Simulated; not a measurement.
A geometry relaxed with PBE0-D3(BJ)/def2-TZVP, charge 0, multiplicity 3:

```xyz
7

C      3.2674    -0.0472     0.5964
N      2.1957    -0.4841     0.3866
Ge     0.5786    -1.3068     0.0520
Si    -1.2447     0.2556    -0.0424
H     -2.4274    -0.5960    -0.3078
H     -1.0104     1.2214    -1.1445
H     -1.3592     0.9571     1.2603
```

**Question.** Write the SMILES and the bond lengths and angles.

**Answer.** `[C-]#[N+][Ge][SiH3]`
Bonds (Å): C1–N2 1.176, N2–Ge3 1.845, Ge3–Si4 2.403, Si4–H5 1.481, Si4–H6 1.484, Si4–H7 1.484. Bond angles (°): C1–N2–Ge3 175.3, N2–Ge3–Si4 112.5, Ge3–Si4–H5 103.8, Ge3–Si4–H6 109.4, Ge3–Si4–H7 109.4, H5–Si4–H6 111.5, H5–Si4–H7 111.6, H6–Si4–H7 110.9.
